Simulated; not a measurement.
Program: an electronic-structure code.

The input (input.yaml):

```yaml
crystal:
  periodic: [false, false, false]
  atoms:
    - { symbol: W, position_ang: [-0.049445, -0.151673, -0.145713] }
    - { symbol: O, position_ang: [-0.410598, 0.047814, 1.716853] }
    - { symbol: H, position_ang: [-0.350908, -0.614052, 2.433352] }
    - { symbol: F, position_ang: [1.796958, 0.019419, 0.161192] }
    - { symbol: F, position_ang: [-0.086559, 1.687373, -0.408909] }
    - { symbol: Cl, position_ang: [-2.264096, -0.317463, -0.730663] }
    - { symbol: F, position_ang: [0.077759, -1.984514, 0.245989] }
    - { symbol: F, position_ang: [0.421984, -0.596319, -1.897473] }
    - { symbol: F, position_ang: [-1.835136, 2.304615, 2.023667] }
    - { symbol: H, position_ang: [-1.285059, 1.551299, 2.155105] }
magnetization:
  spin_polarized: true
  initial_magnetization: 1
basis:
  gaussian: { orbitals: def2-SVP }
hamiltonian:
  xc: pbe
neb:
  order_check: false
  images: 6
  f_tol: 0.05
  max_iterations: 8
  climbing: false
  final_atoms:
    - { symbol: W, position_ang: [-0.34391493, 0.28913682, -0.52399218] }
    - { symbol: O, position_ang: [-0.02849517, 0.06578886, 3.18236673] }
    - { symbol: H, position_ang: [-0.48122595, -0.79087036, 3.06984461] }
    - { symbol: F, position_ang: [1.30247454, 0.63313083, 0.27533119] }
    - { symbol: F, position_ang: [-0.10288763, 1.810225, -1.57491592] }
    - { symbol: Cl, position_ang: [-2.3603427, -0.12795454, -1.5486816] }
    - { symbol: F, position_ang: [-0.54702003, -1.23103882, 0.54113564] }
    - { symbol: F, position_ang: [0.54094737, -0.73162493, -1.80848064] }
    - { symbol: F, position_ang: [-1.19477682, 1.33012333, 0.77324162] }
    - { symbol: H, position_ang: [-0.7698587, 0.69958281, 3.16755055] }
  initial_path:
    images:
      - { positions_ang: [[-0.049445, -0.151673, -0.145713], [-0.410598, 0.047814, 1.716853], [-0.350908, -0.614052, 2.433352], [1.796958, 0.019419, 0.161192], [-0.086559, 1.687373, -0.408909], [-2.264096, -0.317463, -0.730663], [0.077759, -1.984514, 0.245989], [0.421984, -0.596319, -1.897473], [-1.835136, 2.304615, 2.023667], [-1.285059, 1.551299, 2.155105]] }
      - { positions_ang: [[-0.03129535, -0.1143163, -0.09884883], [-0.30425604, 0.05707307, 1.88503065], [-0.52300269, -0.49397444, 2.49071392], [1.81598151, 0.01241105, 0.13229395], [-0.06179182, 1.72732425, -0.31028882], [-2.2958473, -0.2385755, -0.53207598], [0.06355112, -1.95152471, 0.20438115], [0.31755292, -0.45526666, -1.87802262], [-1.75191637, 2.029368, 1.61720933], [-1.21407597, 1.37398023, 2.04300725]] }
      - { positions_ang: [[-0.0131457, -0.0769596, -0.05198467], [-0.19791408, 0.06633215, 2.0532083], [-0.69509738, -0.37389689, 2.54807584], [1.83500502, 0.00540309, 0.1033959], [-0.03702465, 1.7672755, -0.21166863], [-2.3275986, -0.15968799, -0.33348896], [0.04934324, -1.91853541, 0.1627733], [0.21312184, -0.31421433, -1.85857224], [-1.66869674, 1.75412101, 1.21075166], [-1.14309294, 1.19666146, 1.93090951]] }
      - { positions_ang: [[0.00500395, -0.0396029, -0.0051205], [-0.09157212, 0.07559122, 2.22138595], [-0.86719207, -0.25381933, 2.60543775], [1.85402852, -0.00160486, 0.07449786], [-0.01225747, 1.80722675, -0.11304845], [-2.3593499, -0.08080049, -0.13490194], [0.03513537, -1.88554612, 0.12116545], [0.10869075, -0.17316199, -1.83912187], [-1.58547712, 1.47887401, 0.80429398], [-1.0721099, 1.0193427, 1.81881176]] }
      - { positions_ang: [[-0.03706318, 0.02336993, -0.05916038], [-0.03698601, 0.07815906, 2.43074506], [-0.88580892, -0.2790791, 2.69636527], [1.78338803, 0.08606826, 0.09080346], [-0.01459013, 1.82477704, -0.27962086], [-2.37309943, -0.05372785, -0.25176174], [-0.05411878, -1.77790681, 0.16332925], [0.12568552, -0.19249141, -1.82640867], [-1.49399723, 1.33966092, 0.62566179], [-0.99850986, 0.89766895, 1.96344684]] }
      - { positions_ang: [[-0.1393471, 0.1119589, -0.21410431], [-0.03415573, 0.07403566, 2.68128562], [-0.75094793, -0.44967619, 2.82085838], [1.62308353, 0.26842245, 0.1523127], [-0.04402263, 1.81992636, -0.71138588], [-2.36884719, -0.07847008, -0.68406836], [-0.21841919, -1.59561748, 0.28926471], [0.26410614, -0.37220258, -1.82043266], [-1.39425709, 1.33648172, 0.67485506], [-0.92229281, 0.83164024, 2.36481475]] }
      - { positions_ang: [[-0.24163101, 0.20054786, -0.36904825], [-0.03132545, 0.06991226, 2.93182617], [-0.61608694, -0.62027328, 2.94535149], [1.46277903, 0.45077664, 0.21382195], [-0.07345513, 1.81507568, -1.1431509], [-2.36459494, -0.10321231, -1.11637498], [-0.38271961, -1.41332815, 0.41520017], [0.40252675, -0.55191375, -1.81445665], [-1.29451695, 1.33330253, 0.72404834], [-0.84607575, 0.76561152, 2.76618265]] }
      - { positions_ang: [[-0.34391493, 0.28913682, -0.52399218], [-0.02849517, 0.06578886, 3.18236673], [-0.48122595, -0.79087036, 3.06984461], [1.30247454, 0.63313083, 0.27533119], [-0.10288763, 1.810225, -1.57491592], [-2.3603427, -0.12795454, -1.5486816], [-0.54702003, -1.23103882, 0.54113564], [0.54094737, -0.73162493, -1.80848064], [-1.19477682, 1.33012333, 0.77324162], [-0.7698587, 0.69958281, 3.16755055]] }
```

Launched with:

```bash
$ dft run input.yaml --threads 4 --pin off --max-ram 5120MiB --backend cpu --events-out ev --progress --plain --runs-dir out
```

Problem. What happens when this is run?

Solution. The program refused the input.

```
Error: a molecule whose nuclei and cores have a total charge of 86 cannot have a net charge of 0 together with 1 unpaired electrons
```

The PBE/def2-SVP path search behind this (10 atoms in its input) lasted 0.03 s of wall time on 4 threads of Arm Neoverse V1. The host was shared, and the program was a development build.
